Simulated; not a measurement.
Cf, 98 electrons, occupied as [Rn] 5f10 6d1 7s1 (not the ground configuration).

All-electron calculation, scalar-relativistic Kohn-Sham, PBEsol, spin-polarised, spherical densities, finite nucleus; open shells are filled with parallel spins first (spin-orbit coupling, left out, can overturn this in heavy ions); Fermi nuclear charge, rms radius 5.84 fm (estimated from 0.836 A^(1/3) + 0.57 fm). Program: a radial shooting solver on a logarithmic mesh with Libxc functionals.

Energy parts (hartree):
part                       energy
total                 -32905.2514
kinetic                39769.8899
electron-nucleus      -84298.4107
Hartree                12145.6527
exchange-correlation    -522.3833

Orbitals (lengths in bohr, moments of r in powers of bohr; <r^-3> diverges for s and p1/2; r(90%) holds 90 % of the orbital's charge):
| orbital | occ. | eigenvalue (hartree) | <r^4> | <r^-3> | r(90%) |
|---|---|---|---|---|---|
| 1s up | 1 | -4977.441 | 1.390e-07 | - | 0.0231 |
| 1s down | 1 | -4977.441 | 1.390e-07 | - | 0.0231 |
| 2s up | 1 | -953.9828 | 0.00001842 | - | 0.0815 |
| 2s down | 1 | -953.9816 | 0.00001842 | - | 0.0815 |
| 2p up | 3 | -774.1001 | 0.00001795 | 62420 | 0.0809 |
| 2p down | 3 | -774.0990 | 0.00001795 | 62430 | 0.0809 |
| 3s up | 1 | -245.6517 | 0.0006477 | - | 0.198 |
| 3s down | 1 | -245.6333 | 0.0006477 | - | 0.198 |
| 3p up | 3 | -196.4363 | 0.0008127 | 15520 | 0.210 |
| 3p down | 3 | -196.4169 | 0.0008126 | 15530 | 0.210 |
| 3d up | 5 | -157.7223 | 0.0006332 | 1622 | 0.198 |
| 3d down | 5 | -157.7067 | 0.0006331 | 1622 | 0.198 |
| 4s up | 1 | -64.78873 | 0.01267 | - | 0.413 |
| 4s down | 1 | -64.77613 | 0.01267 | - | 0.413 |
| 4p up | 3 | -48.74788 | 0.01819 | 4222 | 0.453 |
| 4p down | 3 | -48.73689 | 0.01818 | 4221 | 0.453 |
| 4d up | 5 | -34.01430 | 0.02243 | 407.1 | 0.479 |
| 4d down | 5 | -34.00204 | 0.02241 | 407.1 | 0.479 |
| 4f up | 7 | -18.92283 | 0.02339 | 93.37 | 0.485 |
| 4f down | 7 | -18.90443 | 0.02334 | 93.37 | 0.485 |
| 5s up | 1 | -14.75479 | 0.2108 | - | 0.831 |
| 5s down | 1 | -14.69772 | 0.2098 | - | 0.830 |
| 5p up | 3 | -9.64665 | 0.3555 | 1070 | 0.948 |
| 5p down | 3 | -9.57454 | 0.3535 | 1076 | 0.946 |
| 5d up | 5 | -4.66345 | 0.6951 | 86.07 | 1.12 |
| 5d down | 5 | -4.57924 | 0.6928 | 86.55 | 1.12 |
| 5f up | 7 | -0.16848 | 8.888 | 9.627 | 1.95 |
| 5f down | 3 | -0.08427 | 10.73 | 9.485 | 2.00 |
| 6s up | 1 | -2.07777 | 5.201 | - | 1.85 |
| 6s down | 1 | -1.99793 | 5.293 | - | 1.86 |
| 6p up | 3 | -0.89906 | 15.07 | 158.3 | 2.42 |
| 6p down | 3 | -0.83395 | 15.40 | 154.9 | 2.43 |
| 6d up | 1 | -0.04035 | 893.9 | 2.727 | 6.52 |
| 7s up | 1 | -0.16034 | 470.2 | - | 5.74 |
| 7s down | 0 | -0.10895 | 539.4 | - | 5.92 |

The highest occupied level is 6d up at -1.098 eV. The configuration is held as typed, so some empty levels lie below it. The spin density at the nucleus is 197.8 e/bohr^3 (1s 0.7, 2s -2.6, 3s -15.0, 4s 13.2, 5s -53.0, 6s 36.1, 7s 218.4).

The calculation behind this took 0.43 s of wall time on one thread (processor not recorded).
